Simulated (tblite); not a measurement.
Record of a relaxation.

C7H11O (doublet state).
Bonds: C1–C2 (double), C2–C3 (double), C3–C4, C4–O5, C4–C6, C6–C7, C7–C8. Hydrogens: H9, H10 on C1; H11 on C3; H12 on O5; H13, H14 on C6; H15, H16 on C7; H17, H18, H19 on C8.
Bond orders are those of one Lewis drawing.

Computed with GFN2-xTB (tblite), gas phase: L-BFGS steps from a force-field or distance-geometry start until the largest atomic force falls under 0.01 eV/Å. 4 of its 199 geometries are shown.

Step 0: E = -666.1509 eV, largest atomic force 3.527 eV/Å
```
atom  x, y, z in Å  |  force x, y, z in eV/Å
C1      3.581    0.933   -0.945   -2.021  -1.927   0.594
C2      2.690    0.016   -0.619    1.342   0.851  -0.624
C3      1.824   -0.889   -0.264    0.262   2.337  -0.031
C4      0.660   -0.384    0.505   -0.215  -3.461  -0.642
O5      0.387   -1.349    1.511   -0.315   0.275  -0.188
C6     -0.564   -0.147   -0.365    0.359  -0.317   0.906
C7     -1.647    0.354    0.561   -0.146   0.481   0.980
C8     -2.927    0.644   -0.172   -0.961   0.085  -0.673
H9      3.403    1.416   -1.870    0.471   0.653  -0.368
H10     4.353    1.095   -0.244    0.752   0.553   0.043
H11     1.990   -1.885   -0.574   -0.145  -1.055   0.222
H12     0.329   -2.257    1.128    0.227   0.815   0.320
H13    -0.347    0.536   -1.183   -0.026  -0.002   0.031
H14    -0.875   -1.152   -0.761    0.218   0.702  -0.014
H15    -1.305    1.315    1.038   -0.077  -1.026  -0.214
H16    -1.862   -0.411    1.354    0.501   0.801  -0.491
H17    -3.641   -0.210   -0.066    0.372   0.940  -0.153
H18    -3.334    1.587    0.228   -0.349  -0.647  -0.288
H19    -2.726    0.796   -1.252   -0.248  -0.059   0.591
```

Step 66: E = -667.9156 eV, largest atomic force 0.080 eV/Å
```
atom  x, y, z in Å  |  force x, y, z in eV/Å
C1      3.192    0.977   -1.112   -0.019  -0.019  -0.022
C2      2.514    0.088   -0.469    0.054   0.056  -0.017
C3      1.861   -0.895    0.170   -0.069  -0.015   0.010
C4      0.489   -1.080    0.202   -0.076  -0.002   0.011
O5     -0.075   -2.130    0.882    0.055   0.005   0.008
C6     -0.517   -0.217   -0.486   -0.036   0.021  -0.002
C7     -1.484    0.442    0.515   -0.010   0.016   0.017
C8     -2.818    0.820   -0.114    0.009   0.001  -0.023
H9      3.499    0.832   -2.143    0.020   0.012   0.011
H10     3.492    1.923   -0.677   -0.038  -0.010   0.008
H11     2.475   -1.610    0.711    0.020  -0.011   0.001
H12     0.611   -2.652    1.313    0.017   0.007  -0.006
H13    -0.001    0.542   -1.073    0.012  -0.020  -0.025
H14    -1.101   -0.846   -1.165   -0.028  -0.012   0.011
H15    -1.012    1.335    0.929    0.027  -0.022   0.059
H16    -1.667   -0.259    1.331   -0.009   0.000   0.012
H17    -3.325   -0.068   -0.485    0.000   0.012  -0.025
H18    -3.466    1.298    0.620    0.048  -0.014  -0.012
H19    -2.678    1.511   -0.943    0.024  -0.005  -0.017
```

Step 132: E = -667.9673 eV, largest atomic force 0.034 eV/Å
```
atom  x, y, z in Å  |  force x, y, z in eV/Å
C1      2.860    1.134   -1.128    0.016  -0.007   0.020
C2      2.338    0.160   -0.463    0.033  -0.001  -0.006
C3      1.829   -0.881    0.216   -0.009  -0.005   0.002
C4      0.493   -1.248    0.243    0.006   0.007   0.012
O5      0.057   -2.323    0.970   -0.018  -0.015  -0.002
C6     -0.588   -0.503   -0.463    0.005  -0.007   0.006
C7     -1.456    0.299    0.519    0.012  -0.014   0.007
C8     -2.543    1.077   -0.208    0.003   0.006   0.012
H9      3.211    1.020   -2.148   -0.012   0.010   0.018
H10     2.989    2.125   -0.708   -0.016  -0.011  -0.016
H11     2.534   -1.482    0.788   -0.010   0.013  -0.014
H12     0.798   -2.734    1.429    0.017  -0.001   0.001
H13    -0.130    0.173   -1.186   -0.022  -0.011  -0.019
H14    -1.231   -1.215   -0.988    0.009   0.006  -0.015
H15    -0.815    0.986    1.076   -0.017   0.017  -0.006
H16    -1.908   -0.394    1.231   -0.002   0.009   0.002
H17    -3.187    0.403   -0.768    0.010  -0.005  -0.008
H18    -3.159    1.626    0.500    0.000   0.014   0.017
H19    -2.101    1.788   -0.903   -0.006  -0.003  -0.011
```

Step 198: E = -667.9788 eV, largest atomic force 0.009 eV/Å
```
atom  x, y, z in Å  |  force x, y, z in eV/Å
C1      2.583    1.298   -0.910   -0.002   0.002   0.000
C2      2.170    0.207   -0.358    0.000   0.006  -0.005
C3      1.761   -0.926    0.233    0.006   0.002   0.002
C4      0.463   -1.412    0.211   -0.001  -0.001  -0.002
O5      0.116   -2.569    0.854   -0.005  -0.003   0.003
C6     -0.667   -0.708   -0.458   -0.001   0.004   0.004
C7     -1.236    0.420    0.418    0.002   0.001   0.008
C8     -2.372    1.152   -0.284    0.007   0.003   0.004
H9      2.946    1.334   -1.930    0.001  -0.001   0.000
H10     2.594    2.249   -0.389   -0.001  -0.004   0.000
H11     2.515   -1.503    0.762    0.002  -0.002   0.005
H12     0.887   -2.947    1.294    0.002   0.002  -0.002
H13    -0.318   -0.279   -1.400    0.002   0.004  -0.007
H14    -1.456   -1.433   -0.664   -0.005  -0.004  -0.004
H15    -0.433    1.122    0.651   -0.001  -0.002  -0.004
H16    -1.596   -0.005    1.356   -0.002  -0.002   0.002
H17    -3.182    0.466   -0.518   -0.003  -0.002   0.000
H18    -2.764    1.943    0.351   -0.004   0.000   0.001
H19    -2.021    1.599   -1.211    0.003  -0.002  -0.005
```

Question: Summarise the path.

Answer: The energy falls by 42.15 kcal/mol from step 0 to step 198; nine tenths of that is first reached at step 36. It rises by more than 0.2 meV at step 20. The largest force goes from 3.527 to 0.009 eV/Å. Among the bonds C3–C4 changes most, from 1.484 to 1.386 Å; the atoms move by 0.986 Å rms after alignment.

Question: Follow the three bonds and two angles with the largest change from start to end.

Answer: 
```csv
step,E above end (kcal/mol),largest force (eV/Å),C3–C4 (Å),C4–O5 (Å),C2=C3 (Å),C3–C4–O5 (°),H9–C1–H10 (°)
0,42.15,3.527,1.484,1.421,1.302,106.6,129.3
9,23.56,0.422,1.456,1.374,1.313,118.0,112.3
17,16.09,0.778,1.428,1.382,1.336,122.7,118.0
26,8.07,0.492,1.385,1.375,1.348,118.4,113.7
34,5.01,0.410,1.383,1.374,1.348,119.1,114.4
43,2.52,0.172,1.383,1.371,1.348,121.3,115.1
52,1.86,0.184,1.382,1.370,1.344,120.6,114.5
60,1.59,0.112,1.384,1.370,1.344,121.0,114.8
69,1.39,0.064,1.385,1.370,1.344,121.2,114.8
77,1.13,0.121,1.384,1.372,1.344,121.1,114.6
86,0.73,0.084,1.384,1.371,1.344,120.9,115.1
95,0.53,0.061,1.386,1.371,1.342,121.3,114.8
103,0.41,0.066,1.385,1.370,1.342,121.0,114.8
112,0.34,0.040,1.385,1.370,1.342,120.9,114.8
121,0.30,0.024,1.386,1.370,1.342,121.4,114.7
129,0.28,0.032,1.385,1.370,1.343,121.7,115.0
138,0.25,0.014,1.386,1.369,1.343,121.7,114.8
146,0.24,0.012,1.386,1.369,1.342,121.6,114.9
155,0.19,0.057,1.386,1.369,1.342,121.7,114.7
164,0.10,0.046,1.386,1.369,1.342,121.6,114.9
172,0.06,0.059,1.386,1.368,1.342,121.7,114.7
181,0.03,0.017,1.386,1.368,1.342,121.8,114.8
189,0.01,0.018,1.387,1.368,1.342,121.8,114.9
198,0.00,0.009,1.386,1.368,1.342,121.8,114.8
```

What follows is the cost of the whole relaxation. Time: 1.3 s of wall time. Hardware: an Arm Neoverse V1 with one thread, no GPU, shared host with 32 logical CPUs at a one-minute load of 24.
